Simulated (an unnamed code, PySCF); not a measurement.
This unnamed-code input computes a r2SCAN/def2-TZVPD energy:

Unnamed-code input:
```yaml
crystal:
  periodic: [false, false, false]
  atoms:
    - {symbol: Si, position_ang: [-0.42068554, -0.05904390, 0.53337079]}
    - {symbol: C, position_ang: [-2.13385605, -0.22310219, 0.36944017]}
    - {symbol: Cl, position_ang: [0.66877584, -1.55675386, -0.53117723]}
    - {symbol: Cl, position_ang: [0.73970422, 1.69393726, -0.18099865]}
    - {symbol: H, position_ang: [0.10769728, -0.08683472, 1.91887008]}
    - {symbol: H, position_ang: [-2.75415953, 0.29037943, 1.10154202]}
    - {symbol: H, position_ang: [-2.60496469, -0.37043492, -0.59725396]}
basis:
  gaussian:
    orbitals: def2-TZVPD
hamiltonian:
  xc: {name: r2SCAN}
total_charge: -1
output: {forces: true}
```

Q: Write an input for the same energy in PySCF and say what it gives.

A: 
```python
from pyscf import gto, scf, dft

mol = gto.M(
    atom='''
    Si   -0.42068554   -0.05904390    0.53337079
    C    -2.13385605   -0.22310219    0.36944017
    Cl    0.66877584   -1.55675386   -0.53117723
    Cl    0.73970422    1.69393726   -0.18099865
    H     0.10769728   -0.08683472    1.91887008
    H    -2.75415953    0.29037943    1.10154202
    H    -2.60496469   -0.37043492   -0.59725396
    ''',
    basis='def2-tzvpd',
    charge=-1,
    spin=0,
    verbose=4,
)

mf = dft.RKS(mol, xc='r2scan').density_fit(auxbasis='def2-universal-jkfit')
mf.grids.level = 4
mf.conv_tol = 1e-9
mf.max_cycle = 100
mf.max_memory = 1500
mf.kernel()
if not mf.converged:
    mf = mf.newton()
    mf.kernel(mf.make_rdm1())
mf.analyze()
```
It gives -1249.86728 Eh, and the unnamed code -1249.86725 Eh, a difference of 0.03 mEh, from the treatment of integrals and grids.

It need not be the lowest isomer of its formula. Whether it binds its extra electron was not tested at this geometry.
